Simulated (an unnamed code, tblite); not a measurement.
Cost and result up the ladder for Cu(en)F2 (C₂H₈CuF₂N₂) (15 atoms). The state is a doublet with charge 0. Geometry: r2SCAN-D4/def2-SVP.

Cartesian coordinates in Å:
```
Cu 0.785 -0.461 1.421
N 0.008 1.256 0.552
C -0.248 1.019 -0.868
C -0.797 -0.404 -1.026
N 0.110 -1.324 -0.342
H -0.817 1.551 1.075
H 0.759 1.909 0.782
H -0.937 1.753 -1.324
H 0.712 1.101 -1.405
H -1.783 -0.471 -0.535
H -0.951 -0.643 -2.094
H 0.913 -1.605 -0.906
H -0.300 -2.177 0.042
F 1.043 -2.171 1.978
F 1.502 0.669 2.649
```

The unnamed code on 4 threads of Arm Neoverse V1 on a shared host; xTB runs through tblite. Times are rough, summed over both states, and most runs start from the orbitals of an earlier one. r2SCAN0-D4/def2-TZVP serves as the yardstick here, not as an exact answer. The other state is a singlet.

The xTB rows come from tblite. No other spin state of charge 0 was run.

Raw xTB energies of ions are shifted by several eV, and xTB has no spin-polarisation term.

| level | functions | wall time |
| --- | --- | --- |
| GFN2-xTB | 41 | – |
| GFN1-xTB | 49 | – |
| PBE-D4/def2-TZVP (with forces) | 279 | 15 s |
| PBE0-D4/def2-TZVP | 279 | 33 s |
| r2SCAN0-D4/def2-TZVP | 279 | 48 s |

Q: Estimate what each level gives for the vertical IE (eV).

A: 
```json
{"level": "GFN2-xTB", "vertical IE (eV)": "12.52", "difference from r2SCAN0-D4/def2-TZVP (eV)": "3.30"}
{"level": "GFN1-xTB", "vertical IE (eV)": "12.23", "difference from r2SCAN0-D4/def2-TZVP (eV)": "3.01"}
{"level": "PBE-D4/def2-TZVP (with forces)", "vertical IE (eV)": "7.96", "difference from r2SCAN0-D4/def2-TZVP (eV)": "-1.27"}
{"level": "PBE0-D4/def2-TZVP", "vertical IE (eV)": "8.91", "difference from r2SCAN0-D4/def2-TZVP (eV)": "-0.31"}
{"level": "r2SCAN0-D4/def2-TZVP", "vertical IE (eV)": "9.22", "difference from r2SCAN0-D4/def2-TZVP (eV)": "0.00"}
```
